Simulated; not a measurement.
Reaction (formal exchange of groups at the Al–Cl bond): `[CH3][AlH][Cl]` + `C[SiH](S)Cl` → `[CH3][AlH][SiH](C)S` + Cl₂

Computed with an electronic-structure code on PBE0-D4/def2-TZVP structures; ΔE is electronic, products minus reactants. CCSD(T)/CBS is the MP2 limit (def2-TZVPP, def2-QZVPP) plus CCSD(T) − MP2 in def2-TZVPP, frozen cores. This one scheme is used for every species. DFT in def2-TZVPP. B3LYP here is the variant with VWN-RPA as its local correlation; programs differ in this. One conformer a species, not always the lowest.

CCSD(T)/CBS gives +108.6 kcal/mol.

(1) Another level gave +100.6 kcal/mol. Which?
A. PBE/def2-TZVPP
B. B3LYP-D4/def2-TZVPP
C. r2SCAN/def2-TZVPP
D. HF/def2-TZVPP

Largest T1 diagnostic among the species: 0.011.

Results:

(1) A. PBE 100.6, HF/def2-TZVPP 116.0, r2SCAN 109.7, B3LYP-D4 106.0 kcal/mol.

From PBE to PBE0 (25 % exact exchange), in def2-TZVPP and without D4, ΔE moves by +4.7 kcal/mol. In def2-TZVPP, CCSD(T) changes the Hartree–Fock value by −7.3 kcal/mol (the triples alone add −1.0 kcal/mol) and MP2 changes it by −1.3 kcal/mol.

CCSD(T)/CBS has its own doubt, a few kJ/mol and more with outer-core shells, so smaller differences from it don't rank the levels.

Wall-clock times of runs on species here (2 to 14 atoms): PBE0-D4/def2-TZVPP single point (4 runs), 0.6 to 4.5 s each on 2 to 4 threads; PBE0-D4/def2-TZVP vibrational analysis (3 runs), 4.2 s to 2.1 min each on 2 threads. They ran on AMD EPYC 7R13 or Arm Neoverse V2 (where recorded). Some hosts were shared, so the times are rough. The program was a development build.
